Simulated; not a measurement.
Consider the ligand exchange at a Zn–N bond: `C[NH][ZnH]` + `[SH][GaH2]` → `[ZnH][S][GaH2]` + CH₃NH₂.

Computed with an electronic-structure code on PBE0-D4/def2-TZVP structures; ΔE is electronic, products minus reactants. CBS: MP2 limit from def2 TZ/QZ plus the TZ coupled-cluster correction, frozen cores. DFT in def2-TZVPP. HSE06 is defined as in plane-wave codes. For Ga outer-core shells are correlated without core-valence functions, which leaves a few kJ/mol of doubt a bond. Scalar relativity is left out up to krypton.

| level | ΔE (kJ/mol) | difference from CCSD(T)/CBS |
| --- | --- | --- |
| LDA (SPW92) | -84.1 | 13.9 |
| BLYP-D4 | -83.7 | 14.3 |
| HSE06-D4 | -99.4 | -1.4 |
| revPBE | -91.4 | 6.6 |
| r2SCAN0 | -100.7 | -2.7 |
| HSE06 | -98.5 | -0.5 |
| CAM-B3LYP | -86.0 | 12.0 |
| MP2/def2-SVP | -97.5 | 0.5 |
| CCSD/def2-SVP | -96.5 | 1.5 |
| CCSD/CBS(def2) | -98.4 | -0.4 |
| CCSD(T)/CBS | -98.0 | 0 |

Largest T1 diagnostic among the species: 0.015.

From BLYP to BHLYP (50 % exact exchange), in def2-TZVPP and without D4, ΔE moves by −14.6 kJ/mol. In def2-TZVPP, CCSD(T) changes the Hartree–Fock value by +16.6 kJ/mol (the triples alone add +0.5 kJ/mol) and MP2 by +16.9 kJ/mol. Leaving LDA and LC-ωPBE aside and taking each functional with its dispersion term where it has one, the values, not all of them listed here, spread over 17.3 kJ/mol, from r2SCAN0-D4 to BLYP-D4. LDA lies +6.2 kJ/mol from PBE without D4.

Wall times of runs on species here (5 to 8 atoms): CCSD(T)/def2-SVP single point (2 runs), 0.6 to 0.85 s each on 2 threads; PBE0-D4/def2-TZVP vibrational analysis (4 runs), 25 to 59 s each on 2 to 4 threads. They ran on Intel Xeon 6975P-C or Intel Xeon Platinum 8581C (where recorded). Some hosts were shared, so the times are rough. The program was a development build.
